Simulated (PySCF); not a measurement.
Choosing a molecule for a target property.

Species are written as SMILES; each is one conformer at its optimised geometry, gas phase, non-relativistic unless stated. Electronic properties by PySCF.

The conformers computed, where there is a choice (atom-mapped SMILES and torsion angles):
- `[CH3:1][N:2]([CH3:3])[P:4]([NH2:5])[N:6]([CH3:7])[CH3:8]`: C1–N2–P4–N5 57°, N2–P4–N6–C7 137°, H–N5–P4–N2 51°, H–N5–P4–N2 169°
- `[O:1]=[CH:2][O:3]/[C:4]([SiH3:5])=[CH:6]\[C:7]([F:8])([F:9])[F:10]`: O1–C2–O3–C4 0°, C2–O3–C4–Si5 0°, C4–C6–C7–F8 -60°
- `[F:1][C:2]([F:3])([F:4])[C:5]([F:6])([F:7])[C:8]([F:9])([F:10])[C:11]#[P:12]`: F1–C2–C5–F6 58°, C2–C5–C8–F9 -57°
- `[O:1]=[CH:2]/[C:3](=[CH:4]/[C:5]([F:6])([F:7])[F:8])[O:9][SiH3:10]`: O1–C2–C3–C4 -1°, C3–C4–C5–F6 62°, C2–C3–O9–Si10 -40°
- `[CH2:1]=[CH:2][CH2:3][C@@H:4]([CH:5]=[CH2:6])[C:7](=[O:8])[Cl:9]`: C1–C2–C3–C4 114°, C2–C3–C4–C5 177°, C3–C4–C5–C6 -120°, C3–C4–C7–O8 -58°
- `[CH:1]#[C:2][c:3]1[cH:4][cH:5][p:6][c:7]([C:8]([CH3:9])=[O:10])[cH:11]1`: P6–C7–C8–C9 180°
- `[CH2:1]=[CH:2][C@@:3]1([CH3:4])[CH2:5][C@@H:6]1[C:7](=[O:8])[Cl:9]`: C1–C2–C3–C4 3°, C5–C6–C7–O8 -21°

(1) Wanted: dipole moment above 2.7 D (PBE0/pcSseg-1) and HOMO energy below -7.9 eV (PBE0/pcSseg-1), at GFN2-xTB geometries. Which candidate meets both?
A. `O=CO/C([SiH3])=C\C(F)(F)F`
B. `FC(F)(F)C(F)(F)C(F)(F)C#P`
C. `C(C[C@@H](C=C)C(Cl)=O)=C`
D. `CN(C)P(N)N(C)C`
E. `C#Cc1ccpc(C(C)=O)c1`
F. `O=C/C(=C/C(F)(F)F)O[SiH3]`

(2) Wanted: smallest rotational constant between 0.77 GHz and 1 GHz (GFN2-xTB) and HOMO–LUMO gap above 6.5 eV (PBE0/pcSseg-1), at GFN2-xTB geometries. Which candidate meets both?
A. `C=CC[C@@H](C=C)C(=O)Cl`
B. `ClC(=O)[C@@H]1[C@](C1)(C=C)C`
C. `O=CO/C([SiH3])=C\C(F)(F)F`
D. `CN(C)P(N)N(C)C`

## Answers

(1) F. Computed values:
| species | dipole moment | HOMO energy |
| --- | --- | --- |
| CN(C)P(N)N(C)C | 0.32 D | -5.37 eV |
| O=CO/C([SiH3])=C\C(F)(F)F | 1.37 D | -8.32 eV |
| FC(F)(F)C(F)(F)C(F)(F)C#P | 2.51 D | -9.04 eV |
| C(C[C@@H](C=C)C(Cl)=O)=C | 2.88 D | -7.72 eV |
| O=C/C(=C/C(F)(F)F)O[SiH3] | 3.49 D | -8.00 eV |
| C#Cc1ccpc(C(C)=O)c1 | 3.72 D | -7.05 eV |

(2) A. Computed values:
```csv
species,smallest rotational constant,HOMO–LUMO gap
O=CO/C([SiH3])=C\C(F)(F)F,0.567 GHz,6.67 eV
ClC(=O)[C@@H]1[C@](C1)(C=C)C,0.738 GHz,6.33 eV
C=CC[C@@H](C=C)C(=O)Cl,0.799 GHz,6.55 eV
CN(C)P(N)N(C)C,1.142 GHz,6.45 eV
```

Cost: 7 timed runs behind this (PBE0/pcSseg-1 NMR shielding; inputs of 12 to 22 atoms) took 36 s to 2.4 min of wall time each (median 47 s), on one thread of various Arm Neoverse and Intel Xeon processors (where recorded). Some hosts were shared with other jobs, which can slow a run.
